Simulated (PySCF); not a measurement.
Compound: Zr(CCH)4, C8H4Zr (singlet state).
Structure used (PBE0-D3(BJ)/def2-SVP), in Å, numbered top down from 1:
```xyz
13
C8H4Zr angstrom
Zr    -0.0240    0.0010    0.0019
C      0.0099   -0.0113    2.1721
C      0.0435   -0.0186    3.3996
H      0.0762   -0.0256    4.4764
C      2.0186   -0.0110   -0.7273
C      3.1767   -0.0179   -1.1356
H      4.1933   -0.0262   -1.4922
C     -1.0379    1.7849   -0.7092
C     -1.5996    2.8010   -1.1094
H     -2.0916    3.6922   -1.4619
C     -1.0415   -1.7727   -0.7268
C     -1.6012   -2.7814   -1.1481
H     -2.0917   -3.6666   -1.5173
```

Level of theory: TDDFT B3LYP/def2-SVPD, vertical, gas phase, core orbitals frozen in the response, def2 core potentials past Kr (PySCF 2.14.0, density-fitted response routines). Spin–orbit coupling is left out.

Transition dipole moments from the ground state, in atomic units and in the frame of the coordinates above (overall signs are arbitrary), for the states with f of 0.002 or more among the lowest 6:

```tsv
state	E (eV)	μx	μy	μz
S4	4.089	0.082	-0.351	0.125
S5	4.092	-0.151	-0.150	-0.321
S6	4.093	0.349	0.021	-0.174
```

(1) What oscillator strength does each state have?

(2) How is the summed strength of these states shared among x, y and z?

(3) What peak molar absorption coefficient would the strongest computed level give as a lone Gaussian band 0.4 eV wide at half height?

Results:

(1) f = (2/3) ΔE |μ|² with ΔE in hartree (27.2114 eV).

```csv
state,|μ|² (au),|μ| (D),f
S4,0.145,0.97,0.015
S5,0.149,0.98,0.015
S6,0.152,0.99,0.015
```

(2) (2/3) Σ ΔE μα² gives 0.015 for x, 0.015 for y and 0.015 for z, 0.045 in all.

(3) ε(max) = 2.175×10⁸ f / FWHM, with the width in cm⁻¹. S4/S5/S6 (f summed): 2.175×10⁸ × 0.0447 / 3226 ≈ 3000 L mol⁻¹ cm⁻¹.

S4/S5/S6 coincide within about 0.01 eV; within a degenerate level the directions of the single components are arbitrary.

Hardware: one thread, Intel Xeon at 2.50 GHz (x86_64), no GPU (shared host). Cost: 7.7 min wall (grids of density and orbitals included), 1.1 GiB resident at most.
